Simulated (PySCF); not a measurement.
## `C#C[C@@H](SC)[S@](C)=O`, C₅H₈OS₂

Geometry:
| atom | x (Å) | y (Å) | z (Å) |
| --- | --- | --- | --- |
| C1 | -2.602 | -1.672 | -0.032 |
| C2 | -1.457 | -1.316 | -0.003 |
| C3 | -0.110 | -0.843 | 0.031 |
| S4 | 0.416 | -0.173 | -1.585 |
| C5 | 2.215 | -0.309 | -1.383 |
| S6 | 0.028 | 0.438 | 1.443 |
| C7 | -0.998 | 1.716 | 0.624 |
| O8 | 1.406 | 0.928 | 1.395 |
| H9 | -3.594 | -2.010 | -0.056 |
| H10 | 0.587 | -1.637 | 0.306 |
| H11 | 2.514 | 0.211 | -0.479 |
| H12 | 2.498 | -1.358 | -1.349 |
| H13 | 2.654 | 0.167 | -2.254 |
| H14 | -0.977 | 2.602 | 1.250 |
| H15 | -0.581 | 1.936 | -0.355 |
| H16 | -2.007 | 1.330 | 0.538 |

The calculation used TDDFT wB97X-D/def2-SVPD circular dichroism and optical rotation, one conformer, gas phase (PySCF). Geometry: GFN2-xTB.

The molecule is flexible and this is one conformer; a measurement averages over conformers.

Problem. Assign R or S to each stereocentre.

Solution. C3 S, S6 S.

Problem. List the lowest 16 singlet excitations with oscillator and rotatory strengths.

Solution. Rotatory strengths R in 10⁻⁴⁰ esu² cm², velocity form and length form (origin at the centre of mass); f in length form.
| state | E (eV) | λ (nm) | f | R (velocity) | R (length) | main |
| --- | --- | --- | --- | --- | --- | --- |
| 1 | 5.16 | 240 | 0.022 | +4.8 | +3.9 | HOMO→LUMO 0.66, HOMO→LUMO+1 0.13 |
| 2 | 5.59 | 222 | 0.069 | +0.3 | -1.8 | HOMO→LUMO+1 0.37, HOMO−1→LUMO 0.34 |
| 3 | 5.85 | 212 | 0.004 | -13.6 | -16.3 | HOMO→LUMO+1 0.29, HOMO→LUMO+2 0.24 |
| 4 | 6.03 | 206 | 0.022 | +14.5 | +13.6 | HOMO−1→LUMO 0.28, HOMO→LUMO+2 0.27 |
| 5 | 6.17 | 201 | 0.009 | -35.9 | -32.4 | HOMO→LUMO+4 0.28, HOMO→LUMO+5 0.11 |
| 6 | 6.33 | 196 | 0.008 | -5.5 | -5.5 | HOMO−2→LUMO 0.39, HOMO−1→LUMO+1 0.11 |
| 7 | 6.45 | 192 | 0.018 | +32.3 | +32.9 | HOMO−1→LUMO+1 0.34, HOMO→LUMO+2 0.15 |
| 8 | 6.52 | 190 | 0.002 | +0.8 | +0.8 | HOMO−3→LUMO+1 0.61 |
| 9 | 6.57 | 189 | 0.031 | +37.9 | +36.6 | HOMO−2→LUMO+1 0.28, HOMO−3→LUMO 0.10 |
| 10 | 6.73 | 184 | 0.012 | +14.3 | +16.1 | HOMO→LUMO+5 0.27, HOMO−1→LUMO+1 0.17 |
| 11 | 6.83 | 182 | 0.012 | -39.5 | -40.0 | HOMO→LUMO+4 0.26, HOMO→LUMO+3 0.23 |
| 12 | 6.90 | 180 | 0.0008 | -8.9 | -11.0 | HOMO−1→LUMO+2 0.21, HOMO→LUMO+3 0.14 |
| 13 | 7.13 | 174 | 0.016 | +5.7 | +5.8 | HOMO→LUMO+6 0.29, HOMO−1→LUMO+3 0.12 |
| 14 | 7.18 | 173 | 0.041 | -10.5 | -10.8 | HOMO−1→LUMO+4 0.23, HOMO−2→LUMO 0.12 |
| 15 | 7.31 | 170 | 0.004 | +12.7 | +11.8 | HOMO−1→LUMO+2 0.14, HOMO→LUMO+8 0.12 |
| 16 | 7.47 | 166 | 0.010 | -4.6 | -3.5 | HOMO→LUMO+8 0.34, HOMO−1→LUMO+4 0.13 |

For state 2 the two forms differ in sign, so the sign of R isn't settled.

Among the states computed, the strongest CD band (largest |R|) is state 11. The largest dissymmetry factor in size, g = 4R/(D+G), with D and G the electric and magnetic dipole strengths, is -0.18 for state 12 (velocity form, f = 0.0005), among bands with |R| over 0.5. The mirror image has the same energies and oscillator strengths and all R with the opposite sign.

Cost: the PySCF run behind this (16 atoms in its input) took 3.8 min (wall time) on one thread of Arm Neoverse N1, with a peak memory of 1.1 GiB. The host was shared with other jobs.
